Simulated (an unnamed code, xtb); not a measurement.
One start relaxed at several levels (xtb for GFN2-xTB, else the unnamed code in def2-TZVP; the unnamed code runs restricted): Al2F4, start arrangement: two monomers face to face.

```xyz
6

Al    -0.5284    -1.1201    -1.1790
Al     0.5284     1.1201     1.1790
F     -0.6224     0.1894    -2.3810
F     -0.4345    -2.4296     0.0229
F     -1.1618     1.4268     1.6452
F      2.2187     0.8135     0.7128
```
Charge 0, spin multiplicity 1.

Bonds are judged by distance (1.2 times the sum of covalent radii, 1.32 for bridging hydrogen, 1.5 where pieces are held stiffly; atoms across a flat four-ring of two O, N, S or halogen bridges, and doubly bridged s-block atoms, are not joined).

```tsv
level	first stationary point	lowering from it (kcal/mol)	final structure	point group	Al–Al bonds (Å)	Al–F bonds (Å)	lowest mode (cm⁻¹)	rough cost (core-s, shared machine)
GFN2-xTB	minimum	0.0	three-dimensional, 5 bonds (2 Al with 3 neighbours, 4 F with 1 neighbour) [F][Al]([F])[Al]([F])[F]	D2d	2.463	1.651	23	-
PBE0-D3(BJ)	very flat minimum (lowest mode 17 cm⁻¹; its symmetry is not resolved)	0.0	three-dimensional, 5 bonds (2 Al with 3 neighbours, 4 F with 1 neighbour) [F][Al]([F])[Al]([F])[F]	D2d	…	…	17	100
```

Task: Estimate the withheld PBE0-D3(BJ) entries.

Result: 
- PBE0-D3(BJ), Al–Al bonds (Å): 2.538
- PBE0-D3(BJ), Al–F bonds (Å): 1.642
